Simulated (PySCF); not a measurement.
Stepwise substitution at one centre (In CH3-N(CH3)2). Gas-phase values, no solvent. One relaxed conformer stands for each flexible species; it need not be the lowest. Strings in code marks are SMILES.

Method: ωB97X-D3(BJ)/def2-TZVP // B3LYP-D3(BJ)/def2-SVP run with PySCF. All candidates: neutral, multiplicity 1. Excitations are Tamm–Dancoff values on a coarser integration grid. The basis has no diffuse functions, so Rydberg states are missing or too high.

The T1 excitation (TDA) comes out as 3.77 eV, the S1 excitation (TDA) comes out as 4.27 eV and the HOMO comes out as -8.05 eV.

**Question.** Name which member has these values.
A) `C[N](C)[In]([N](C)C)[N](C)C`
B) `C[N](C)[In]([CH3])[CH3]` (C–N–In–C torsion 180°)
C) `[CH3][In]([CH3])[CH3]`
D) `C[N](C)[In]([CH3])[N](C)C` (C–N–In–N torsion 13°, N–In–N–C torsion 11°)

**Answer.** A, `C[N](C)[In]([N](C)C)[N](C)C`. The others give `[CH3][In]([CH3])[CH3]`: 4.79 eV, 5.00 eV, -9.32 eV; `C[N](C)[In]([CH3])[CH3]` (C–N–In–C torsion 180°): 4.01 eV, 4.88 eV, -7.94 eV; `C[N](C)[In]([CH3])[N](C)C` (C–N–In–N torsion 13°, N–In–N–C torsion 11°): 4.19 eV, 4.55 eV, -7.84 eV
